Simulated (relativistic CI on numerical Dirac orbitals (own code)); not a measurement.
Line list: Electric-dipole lines, At⁶²⁺

Calculated at this level of theory: Dirac-Coulomb-Breit CI, KLI orbitals optimised for each configuration, a model potential for QED, unscaled Slater integrals (own radial code, finite nucleus).

Configurations in the expansion (outside the closed core [Ne]): 3s2 3p6 3d5, 3s2 3p5 3d6, 3s2 3p4 3d7, 3s 3p6 3d6, 3p6 3d7, 3s 3p5 3d7, 3s2 3p6 3d4 4s, 3s2 3p6 3d4 4p, 3s2 3p4 3d6 4s, 3s2 3p6 3d4 4d, 3s2 3p4 3d6 4p, 3s2 3p5 3d5 4s, 3s2 3p6 3d4 4f, 3s 3p5 3d6 4s, 3s2 3p5 3d5 4p, 3s 3p5 3d6 4p, 3s2 3p6 3d3 4s2, 3s 3p6 3d5 4s, 3s2 3p6 3d3 4s 4p, 3p6 3d6 4p. Levels of other configurations are missing.

```csv
λ vac (nm),Lower,Upper,A (s⁻¹),log gf,S velocity/length
1.1397,3s2 3p6 3d5 4G_11/2 [12],3s2 3p5 3d6 2G°_9/2 [249],6.66e+12,0.11,0.83
1.1478,3s2 3p6 3d5 2G_7/2 [20],3s2 3p5 3d6 2F°_5/2 [256],9.95e+12,0.07,0.85
1.1496,3s2 3p6 3d5 2I_13/2 [15],3s2 3p5 3d6 2H°_11/2 [247],1.36e+13,0.51,0.82
1.1562,3s2 3p6 3d5 6S_5/2 [2],3s2 3p5 3d6 4D°_7/2 [178],4.09e+12,-0.18,0.92
1.1571,3s2 3p6 3d5 2G_9/2 [25],3s2 3p5 3d6 2F°_7/2 [262],8.31e+12,0.13,0.86
1.1574,3s2 3p5 3d6 2I°_13/2 [57],3s2 3p4 3d7 4G_11/2 [360],1.32e+13,0.50,0.84
1.1590,3s2 3p5 3d6 4I°_15/2 [54],3s2 3p4 3d7 4H_13/2 [353],1.57e+13,0.64,0.85
1.1593,3s2 3p6 3d5 2H_11/2 [4],3s2 3p5 3d6 2G°_9/2 [184],1.18e+13,0.38,0.83
1.1618,3s2 3p6 3d5 2H_11/2 [30],3s2 3p5 3d6 2G°_9/2 [299],1.08e+13,0.34,0.84
1.1624,3s2 3p6 3d5 2H_11/2 [30],3s2 3p5 3d6 2H°_11/2 [298],1.14e+13,0.44,0.91
1.1633,3s2 3p6 3d5 2G_9/2 [32],3s2 3p5 3d6 2F°_7/2 [303],1.25e+13,0.31,0.86
1.1676,3s2 3p6 3d5 2G_9/2 [6],3s2 3p5 3d6 2G°_9/2 [184],4.95e+12,0.00,0.92
1.1700,3s2 3p6 3d5 2F_7/2 [8],3s2 3p5 3d6 2D°_5/2 [190],1.04e+13,0.11,0.87
1.1708,3s2 3p6 3d5 4G_7/2 [3],3s2 3p5 3d6 4D°_7/2 [178],4.98e+12,-0.09,0.91
1.1768,3s2 3p6 3d5 2H_9/2 [19],3s2 3p5 3d6 2H°_9/2 [238],5.57e+12,0.06,0.92
1.1805,3s2 3p6 3d5 2G_9/2 [6],3s2 3p5 3d6 4D°_7/2 [178],4.89e+12,-0.09,0.84
1.1869,3s2 3p6 3d5 4G_11/2 [12],3s2 3p5 3d6 4H°_11/2 [229],3.68e+12,-0.03,0.89
1.1888,3s2 3p6 3d5 2I_13/2 [15],3s2 3p5 3d6 2I°_13/2 [232],6.14e+12,0.26,0.89
1.1941,3s2 3p6 3d5 4G_11/2 [12],3s2 3p5 3d6 4F°_9/2 [228],3.85e+12,-0.09,0.82
1.3025,3s2 3p5 3d6 4G°_11/2 [37],3s 3p6 3d6 4F_9/2 [292],1.00e+13,0.41,0.92
1.3054,3s2 3p5 3d6 6F°_11/2 [47],3s 3p6 3d6 6D_9/2 [323],9.33e+12,0.38,0.91
2.1388,3s2 3p6 3d5 4G_7/2 [3],3s2 3p5 3d6 2D°_5/2 [83],2.71e+12,0.05,0.75
2.1429,3s2 3p6 3d5 6S_5/2 [2],3s2 3p5 3d6 4D°_3/2 [77],1.92e+12,-0.28,0.79
2.1445,3s2 3p6 3d5 2F_7/2 [8],3s2 3p5 3d6 2F°_5/2 [88],1.64e+12,-0.17,0.82
2.1445,3s2 3p6 3d5 2H_11/2 [4],3s2 3p5 3d6 2G°_9/2 [82],2.09e+12,0.16,0.71
2.1505,3s2 3p6 3d5 2G_9/2 [6],3s2 3p5 3d6 2F°_7/2 [84],3.04e+12,0.23,0.71
2.1510,3s2 3p6 3d5 4D_7/2 [13],3s2 3p5 3d6 4P°_5/2 [122],2.06e+12,-0.07,0.79
2.1517,3s2 3p6 3d5 4G_11/2 [12],3s2 3p5 3d6 2H°_9/2 [121],2.02e+12,0.15,0.72
2.1590,3s2 3p6 3d5 2D_5/2 [7],3s2 3p5 3d6 2D°_3/2 [86],2.34e+12,-0.18,0.81
2.1630,3s2 3p6 3d5 2I_13/2 [15],3s2 3p5 3d6 2H°_11/2 [125],2.89e+12,0.39,0.70
2.1646,3s2 3p6 3d5 4G_9/2 [14],3s2 3p5 3d6 2F°_7/2 [120],2.20e+12,0.09,0.76
2.1654,3s2 3p6 3d5 2D_5/2 [1],3s2 3p5 3d6 2P°_3/2 [46],2.86e+12,-0.10,0.75
2.1702,3s2 3p6 3d5 2D_5/2 [1],3s2 3p5 3d6 2D°_5/2 [45],3.20e+12,0.13,0.88
2.1729,3s2 3p6 3d5 2G_9/2 [6],3s2 3p5 3d6 2G°_9/2 [82],9.78e+11,-0.16,0.84
2.1961,3s2 3p6 3d5 2H_11/2 [30],3s2 3p5 3d6 2G°_9/2 [149],2.61e+12,0.28,0.71
2.1970,3s2 3p6 3d5 6S_5/2 [2],3s2 3p5 3d6 2F°_5/2 [68],1.08e+12,-0.33,0.85
2.2020,3s2 3p6 3d5 4G_7/2 [3],3s2 3p5 3d6 2F°_7/2 [75],9.97e+11,-0.24,0.89
2.2030,3s2 3p6 3d5 2H_11/2 [4],3s2 3p5 3d6 2H°_11/2 [76],2.54e+12,0.35,0.84
2.2114,3s2 3p6 3d5 2H_11/2 [4],3s2 3p5 3d6 2G°_9/2 [74],7.36e+11,-0.27,0.73
2.2417,3s2 3p6 3d5 2G_9/2 [6],3s2 3p5 3d6 2G°_9/2 [74],1.20e+12,-0.04,0.91
2.2462,3s2 3p6 3d5 4G_7/2 [3],3s2 3p5 3d6 4D°_7/2 [69],9.07e+11,-0.26,0.84
2.2507,3s2 3p6 3d5 2F_7/2 [8],3s2 3p5 3d6 2G°_7/2 [79],1.47e+12,-0.05,0.78
2.2662,3s2 3p6 3d5 2D_5/2 [1],3s2 3p5 3d6 4D°_7/2 [42],9.87e+11,-0.22,0.90
2.2799,3s2 3p6 3d5 4G_11/2 [12],3s2 3p5 3d6 4G°_11/2 [107],1.29e+12,0.08,0.81
2.2878,3s2 3p6 3d5 2I_13/2 [15],3s2 3p5 3d6 2I°_13/2 [109],1.38e+12,0.18,0.81
```

Terms are leading LS components. Brackets give the number of a level in order of energy, since labels repeat. The list gives strong lines, with weight on those to low levels, among the lowest 400 of 9879 levels, so that lines to higher ones, which can be the strongest, are missing. Levels whose partners in the same complex of configurations lie outside the list can be far off, and so can their lines. Rates are taken at the computed energies, electric ones in the length gauge. A velocity-to-length ratio far from 1 marks an uncertain rate.

At this charge energies of transitions that change n are usually good to better than 1 %, and those within a shell (Δn = 0) to a few per cent.

LS names give the leading component of a level, which can be under half, so a name can repeat, a term be missing and a line seem to break the LS rules.

Time and hardware: the run behind this needed 22 s of wall time on one thread (processor not recorded).
